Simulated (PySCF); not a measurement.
## Ra- (radium, charge -1): LDA calculation

Configuration: [Rn] 6d1 7s2, 2D determinant. Computed with PySCF 2.14 in aug-cc-pVTZ-X2C (10s9p7d4f, 100 functions), with scalar relativity by spin-free X2C-1e.

```
Total energy                                                  : -24964.18 hartree
One-electron energy                                           : -33999.81 hartree
Hartree (Coulomb) energy                                      : 9469.29 hartree
Exchange-correlation energy                                   : -433.67 hartree
⟨S²⟩                                                          : 0.7532
⟨L²⟩                                                          : 6.017
Sum of ⟨r⟩                                                    : 68.18 bohr
Sum of ⟨r²⟩                                                   : 256.4 bohr²
Traceless quadrupole moment −½Σ⟨3z² − r²⟩ along its main axis : 38.8 e·bohr²
Langevin diamagnetic susceptibility                           : -203 ×10⁻⁶ cm³/mol
```

```json
{"shell": "1s β", "electrons": "1", "mean orbital energy (hartree)": "-3805.92814", "spread (hartree)": "0", "rms radius, mean of both spins (bohr)": "0.0164"}
{"shell": "1s α", "electrons": "1", "mean orbital energy (hartree)": "-3805.92813", "spread (hartree)": "0", "rms radius, mean of both spins (bohr)": "0.0164"}
{"shell": "2s α", "electrons": "1", "mean orbital energy (hartree)": "-699.20321", "spread (hartree)": "0", "rms radius, mean of both spins (bohr)": "0.0661"}
{"shell": "2s β", "electrons": "1", "mean orbital energy (hartree)": "-699.20316", "spread (hartree)": "0", "rms radius, mean of both spins (bohr)": "0.0661"}
{"shell": "2p α", "electrons": "3", "mean orbital energy (hartree)": "-593.85359", "spread (hartree)": "0.00011", "rms radius, mean of both spins (bohr)": "0.0617"}
{"shell": "2p β", "electrons": "3", "mean orbital energy (hartree)": "-593.85355", "spread (hartree)": "0.00016", "rms radius, mean of both spins (bohr)": "0.0617"}
{"shell": "3s α", "electrons": "1", "mean orbital energy (hartree)": "-173.36224", "spread (hartree)": "0", "rms radius, mean of both spins (bohr)": "0.169"}
{"shell": "3s β", "electrons": "1", "mean orbital energy (hartree)": "-173.36221", "spread (hartree)": "0", "rms radius, mean of both spins (bohr)": "0.169"}
{"shell": "3p α", "electrons": "3", "mean orbital energy (hartree)": "-143.58284", "spread (hartree)": "0.00032", "rms radius, mean of both spins (bohr)": "0.173"}
{"shell": "3p β", "electrons": "3", "mean orbital energy (hartree)": "-143.58281", "spread (hartree)": "0.00034", "rms radius, mean of both spins (bohr)": "0.173"}
{"shell": "3d α", "electrons": "5", "mean orbital energy (hartree)": "-114.02156", "spread (hartree)": "0.00029", "rms radius, mean of both spins (bohr)": "0.158"}
{"shell": "3d β", "electrons": "5", "mean orbital energy (hartree)": "-114.02152", "spread (hartree)": "0.00035", "rms radius, mean of both spins (bohr)": "0.158"}
{"shell": "4s α", "electrons": "1", "mean orbital energy (hartree)": "-42.38967", "spread (hartree)": "0", "rms radius, mean of both spins (bohr)": "0.366"}
{"shell": "4s β", "electrons": "1", "mean orbital energy (hartree)": "-42.38961", "spread (hartree)": "0", "rms radius, mean of both spins (bohr)": "0.366"}
{"shell": "4p α", "electrons": "3", "mean orbital energy (hartree)": "-32.56959", "spread (hartree)": "0.00063", "rms radius, mean of both spins (bohr)": "0.392"}
{"shell": "4p β", "electrons": "3", "mean orbital energy (hartree)": "-32.56953", "spread (hartree)": "0.00067", "rms radius, mean of both spins (bohr)": "0.392"}
{"shell": "4d α", "electrons": "5", "mean orbital energy (hartree)": "-21.54306", "spread (hartree)": "0.00068", "rms radius, mean of both spins (bohr)": "0.412"}
{"shell": "4d β", "electrons": "5", "mean orbital energy (hartree)": "-21.54300", "spread (hartree)": "0.00076", "rms radius, mean of both spins (bohr)": "0.412"}
{"shell": "4f α", "electrons": "7", "mean orbital energy (hartree)": "-9.85929", "spread (hartree)": "0.00065", "rms radius, mean of both spins (bohr)": "0.420"}
{"shell": "4f β", "electrons": "7", "mean orbital energy (hartree)": "-9.85922", "spread (hartree)": "0.00069", "rms radius, mean of both spins (bohr)": "0.420"}
{"shell": "5s α", "electrons": "1", "mean orbital energy (hartree)": "-8.73988", "spread (hartree)": "0", "rms radius, mean of both spins (bohr)": "0.777"}
{"shell": "5s β", "electrons": "1", "mean orbital energy (hartree)": "-8.73969", "spread (hartree)": "0", "rms radius, mean of both spins (bohr)": "0.777"}
{"shell": "5p α", "electrons": "3", "mean orbital energy (hartree)": "-5.77545", "spread (hartree)": "0.00106", "rms radius, mean of both spins (bohr)": "0.873"}
{"shell": "5p β", "electrons": "3", "mean orbital energy (hartree)": "-5.77527", "spread (hartree)": "0.00122", "rms radius, mean of both spins (bohr)": "0.873"}
{"shell": "5d α", "electrons": "5", "mean orbital energy (hartree)": "-2.41866", "spread (hartree)": "0.00132", "rms radius, mean of both spins (bohr)": "1.06"}
{"shell": "5d β", "electrons": "5", "mean orbital energy (hartree)": "-2.41845", "spread (hartree)": "0.00171", "rms radius, mean of both spins (bohr)": "1.06"}
{"shell": "6s α", "electrons": "1", "mean orbital energy (hartree)": "-1.16657", "spread (hartree)": "0", "rms radius, mean of both spins (bohr)": "1.78"}
{"shell": "6s β", "electrons": "1", "mean orbital energy (hartree)": "-1.16549", "spread (hartree)": "0", "rms radius, mean of both spins (bohr)": "1.78"}
{"shell": "6p α", "electrons": "3", "mean orbital energy (hartree)": "-0.50271", "spread (hartree)": "0.00144", "rms radius, mean of both spins (bohr)": "2.23"}
{"shell": "6p β", "electrons": "3", "mean orbital energy (hartree)": "-0.50053", "spread (hartree)": "0.00398", "rms radius, mean of both spins (bohr)": "2.23"}
{"shell": "7s α", "electrons": "1", "mean orbital energy (hartree)": "-0.02431", "spread (hartree)": "0", "rms radius, mean of both spins (bohr)": "5.40"}
{"shell": "7s β", "electrons": "1", "mean orbital energy (hartree)": "-0.01988", "spread (hartree)": "0", "rms radius, mean of both spins (bohr)": "5.40"}
{"shell": "6d α", "electrons": "1", "mean orbital energy (hartree)": "0.04098", "spread (hartree)": "0", "rms radius, mean of both spins (bohr)": "11.8"}
```

Spin-orbit coupling, absent here, splits the open shell strongly. The configuration of this anion was assumed by filling the next shell in order. It is not the known or likely ground configuration (Ca⁻, Sr⁻ and Ba⁻, for instance, bind a p electron), so these values are not the electron affinity of the element. At LDA the highest occupied level has a positive energy, so only the finite basis holds that electron.

Densities and radii are taken from the X2C orbitals without a picture-change correction, which distorts them close to the nucleus.
